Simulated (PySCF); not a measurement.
# How methods differ on the ionisation energy of Md⁶¹⁺

Md⁶¹⁺ [Kr] 4d4 (5D) → Md⁶²⁺ [Kr] 4d3 (4F), as a difference of total energies. All numbers are calculated (PySCF 2.14, scalar relativity by spin-free X2C-1e, in an even-tempered Gaussian basis (18 s from 9.8 bohr⁻², ratio 2.5; 14 p from 13 bohr⁻², ratio 2.5; 8 d from 13 bohr⁻², ratio 2.5; 4 f from 54 bohr⁻², ratio 2.7; 3 g from 81 bohr⁻², ratio 2.7)). The calculations carry no spin-orbit coupling.

```csv
method,ionisation energy (eV)
UHF,4061.7
M06,4063.0
TPSS,4062.0
```

Spin-orbit coupling is strong in these open shells (close to jj coupling). The scalar numbers leave it out and a first-order estimate fails, so it can dominate the gap to the real levels.

Breit and QED terms and the two-electron picture change are absent.

For comparison: 4109 ± 12 eV (theoretical estimate listed by NIST; NIST Atomic Spectra Database, ionization energies).
